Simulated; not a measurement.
Reactions of CH$_{8}$O$_{3}$Si$_{2}$, SMILES `C[SiH](O)[SiH](O)O`.

Computed with an electronic-structure code on PBE0-D4/def2-TZVP structures; ΔE is electronic, products minus reactants. CCSD(T)/CBS adds triple-zeta CCSD(T) − MP2 to the extrapolated MP2 energy (def2 sets, frozen cores). This one scheme is used for every species. DFT in def2-TZVPP. Elements past krypton have def2 core potentials. For Ge, W outer-core shells are correlated without core-valence functions, which leaves a few kJ/mol of doubt a bond. Scalar relativity is left out up to krypton. One conformer a species, not always the lowest.

| reaction | MP2/CBS(def2) (eV) | PBE0-D4 (eV) | CCSD(T)/CBS(def2) (eV) |
| --- | --- | --- | --- |
| `C[SiH](O)[SiH](O)O` + `CN[SiH3]` → `CN([SiH3])[SiH](O)O` + `C[SiH2]O` | -1.09 | -0.86 | -1.02 |
| `C[SiH](O)[SiH](O)O` + `C1[SiH2]S1` → `C[SiH2][SiH](O)O` + `O[SiH]1CS1` | -0.12 | -0.12 | -0.11 |
| `C[SiH](O)[SiH](O)O` + `C=[CH][GeH2][OH]` → `C[SiH](O)[GeH2][OH]` + `C=C[SiH](O)O` | -0.41 | -0.39 | -0.40 |
| `C[SiH](O)[SiH](O)O` + `[O]=[W](=[O])([Cl])[Cl]` → `C[Si@@H](O)[Si@H](O)Cl` + `[O]=[W](=[O])([OH])[Cl]` | 0.33 | 0.14 | 0.21 |
| `C[SiH](O)[SiH](O)O` + `O[SiH](O)O` → `C[SiH](O)O[SiH](O)O` + `O[SiH2]O` | -1.72 | -1.47 | -1.66 |
| `C[SiH](O)[SiH](O)O` + `[SiH3]N[SiH](Cl)Cl` → `O[SiH](O)N[SiH](Cl)Cl` + `C[SiH](O)[SiH3]` | -0.40 | -0.42 | -0.41 |
| `C[SiH](O)[SiH](O)O` + `C[SiH](F)F` → `C[SiH2]O` + `O[SiH](O)C[SiH](F)F` | -0.43 | -0.28 | -0.37 |

Largest T1 diagnostic: 0.022, for `[O]=[W](=[O])([OH])[Cl]`.

Wall-clock times of runs on species here (5 to 15 atoms): PBE0-D4/def2-TZVPP single point (21 runs), 0.9 to 9 s each on 2 to 4 threads, plus one NVIDIA H100 GPU for 8 of the runs; PBE0-D4/def2-TZVP vibrational analysis (12 runs), 27 s to 2.9 min each on 2 to 4 threads. They ran on various AMD EPYC and Arm Neoverse processors (where recorded). Some hosts and some GPUs were shared with other jobs. The program was a development build.
